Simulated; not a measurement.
Pulling on the O4–H5 bond in GaH5O2 (SMILES O.[OH][GaH2]) (multiplicity 1 held, fragments rigid). Energies count from the point at 0.961 Å.
Geometry at that point (charge 0, multiplicity 1):
| atom | x (Å) | y (Å) | z (Å) |
|---|---|---|---|
| Ga | 0.4684 | -0.2602 | -0.1640 |
| H | 0.8584 | -1.5572 | 0.6207 |
| H | 1.4224 | 0.7688 | -0.8582 |
| O | -1.2645 | -0.2066 | -0.8197 |
| H | -1.7315 | -1.0457 | -0.7851 |
| O | -0.4406 | 1.0721 | 1.3246 |
| H | -1.2664 | 0.9820 | 0.8045 |
| H | -0.1617 | 1.9942 | 1.2641 |

Signs of static correlation in cc-pVTZ, with CASSCF(4,3), from runs.

```csv
R (Å),T1 of restricted CCSD,largest double amplitude of restricted CCSD,weight of the CASSCF reference in MRCISD,CASSCF natural occupations
0.769,0.011,0.026,0.890,2.00 1.99 0.01
0.865,0.011,0.026,0.889,2.00 1.99 0.01
0.961,0.011,0.026,0.888,2.00 1.98 0.02
1.057,0.012,0.021,0.888,2.00 1.97 0.03
1.153,0.012,0.024,0.887,2.00 1.96 0.04
1.297,0.013,0.032,0.887,2.00 1.93 0.07
1.441,0.014,0.082,0.887,2.00 1.88 0.12
1.682,0.017,0.091,0.888,2.00 1.77 0.24
1.922,0.021,[?],0.889,2.00 1.61 0.39
2.210,0.028,0.395,0.889,2.00 1.42 0.58
2.595,0.037,[?],0.890,2.00 1.23 0.78
3.075,0.045,0.710,0.890,2.00 1.10 0.90
```

Some entries are withheld; supply them.


- 1.922, largest double amplitude of restricted CCSD: 0.213
- 2.595, largest double amplitude of restricted CCSD: 0.571

Doubts at one or more of the structures used: active orbitals that take no part (SC-NEVPT2 on CASSCF(4,3)/cc-pVTZ); a restricted determinant that unrestricted orbitals would lower (R-CCSD(T)/cc-pVTZ); other coupled-cluster roots lie near (R-CCSD(T)/cc-pVTZ); a spin-contaminated determinant (U-CCSD(T)/cc-pVTZ); T1 above 0.05 (U-CCSD(T)/cc-pVTZ).
